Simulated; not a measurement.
Name a neutral molecule of C, F, Ge and H with HOMO–LUMO gap (PBE0/def2-TZVPP) between 9.05 and 9.35 eV and HOMO energy (PBE/def2-TZVPP) between -7.25 and -6.95 eV (PBE0-D4/def2-TZVP geometry).

`[CH3][Ge]([CH3])([CH3])[F]` (9.26 eV, -7.08 eV). Other molecules can fit too; these were computed, each in one conformer that needn't be the lowest.

Wall time of a run on this molecule: PBE0-D4/def2-TZVP vibrational analysis, 3.9 min. It ran on 4 threads of Arm Neoverse V2. Shared host; development build.
